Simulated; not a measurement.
`[Cl][Ga-]1([Cl])[O]C=CC=[O+]1` + H–F → `[F][Ga]([Cl])[Cl]` + `O=C/C=C\O`  (ligand exchange at a Ga–O bond)

Computed with an electronic-structure code on PBE0-D4/def2-TZVP structures; ΔE is electronic, products minus reactants. CBS: MP2 limit from def2 TZ/QZ plus the TZ coupled-cluster correction, frozen cores. This one scheme is used for every species. Functionals use def2-TZVPP. For Ga outer-core shells are correlated without core-valence functions, which leaves a few kJ/mol of doubt a bond. Scalar relativity is left out up to krypton. One conformer a species, not always the lowest.

| species | BHLYP-D4 energy (Eh) |
| --- | --- |
| `[Cl][Ga-]1([Cl])[O]C=CC=[O+]1` | -3111.98066 |
| H–F | -100.45188 |
| `[F][Ga]([Cl])[Cl]` | -2945.27227 |
| `O=C/C=C\O` | -267.12045 |

(1) Work out ΔE.

Largest T1 diagnostic among the species: 0.018.

Results:

(1) ΔE = (-2945.27227) + (-267.12045) − (-3111.98066) − (-100.45188) = 0.03982 Eh = +104.5 kJ/mol. CCSD(T)/CBS gives +96.5 kJ/mol.

In def2-TZVPP, CCSD(T) changes the Hartree–Fock value by −4.6 kJ/mol (the triples alone add −0.5 kJ/mol) and MP2 changes it by −4.5 kJ/mol. The D4 term adds +20.6 kJ/mol with B3LYP and +11.7 kJ/mol with PBE0; it sums over pairs of atoms, weighted by their polarisabilities, and B3LYP, whose exchange is more repulsive, gets the larger term.

B3LYP here is the variant with VWN-RPA as its local correlation; programs differ in this.

Wall-clock times of runs on species here (2 to 11 atoms): PBE0-D4/def2-TZVPP single point (4 runs), 0.15 to 3.9 s each on 2 to 3 threads, plus one NVIDIA H100 GPU for one of the runs; PBE0-D4/def2-TZVP vibrational analysis (4 runs), 1.2 s to 3 min each on 2 to 3 threads, plus one NVIDIA H100 GPU for one of the runs. The processor was AMD EPYC 7R13 (where recorded). Some hosts and some GPUs were shared, and the program was a development build.
